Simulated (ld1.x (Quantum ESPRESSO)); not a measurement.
**cobalt (Co) ultrasoft: all-electron and pseudo phase curves**

cobalt (Co), ultrasoft, made with ld1.x (Quantum ESPRESSO) 7.5 (LDA (PZ), scalar-relativistic). Core [Ar], reference 3d8 4s1 4p0. Waves: 4s (bound): rcut 2.20, rcutus 2.85 bohr; 4s channel at 1.05 Ry: rcut 2.20, rcutus 2.85 bohr; 4p (bound, empty): rcut 2.65, rcutus 3.00 bohr; 4p channel at 1.6 Ry: rcut 2.65, rcutus 3.00 bohr; 3d (bound): rcut 1.50, rcutus 1.70 bohr; 3d channel at 0.05 Ry: rcut 1.50, rcutus 1.70 bohr. Local part: all-electron potential smoothed inside 1.50 bohr (lloc = -1). Core correction: a·sin(br)/r model core inside 1.75 bohr. Augmentation charge: built from norm-conserving waves at rcut, not smoothed further.

The phase is arctan(r·u′/u) with u = r·R(r), unwrapped; energies in Ry, scanned from -2 to 5 Ry. A pole is an energy at which the radial function vanishes at the test radius. The pseudo phase is shifted by a multiple of π to meet the all-electron one at the reference energy, and phase errors are pseudo minus all-electron; the curves can meet again beyond the range given. Levels narrower than the energy grid can be missing from the lists of poles.

```
channel  radius (bohr)  reference energy (Ry)  poles, all-electron  poles, pseudo  unbroken range about the reference energy with phases within 0.05 rad  phase error 1 Ry above the reference energy (rad)
      s           3.23                  -0.34                 0.43           0.43                                                              below 2.3                                             +0.000
      p           3.23                  -0.07                 1.18     1.25, 1.78                                                              below 1.5                                             +0.022
      d           3.23                  -0.33          -0.28, 2.58    -0.28, 2.58                                                        the whole range                                             -0.001
```

Phases in the s channel:

```
E (Ry)  all-electron  pseudo
 -2.00         1.311   1.310
 -1.52         1.247   1.246
 -1.04         1.099   1.098
 -0.56         0.355   0.353
 -0.08        -1.276  -1.279
  0.40        -1.562  -1.561
  0.88        -1.682  -1.682
  1.36        -1.792  -1.792
  1.84        -1.977  -1.971
  2.32        -2.595  -2.539
  2.80        -4.013  -3.942
  3.28        -4.427  -4.400
  3.76        -4.562  -4.546
  4.24        -4.631  -4.619
  4.72        -4.676  -4.667
```

The calculation behind this needed 0.85 s on one thread (processor not recorded).
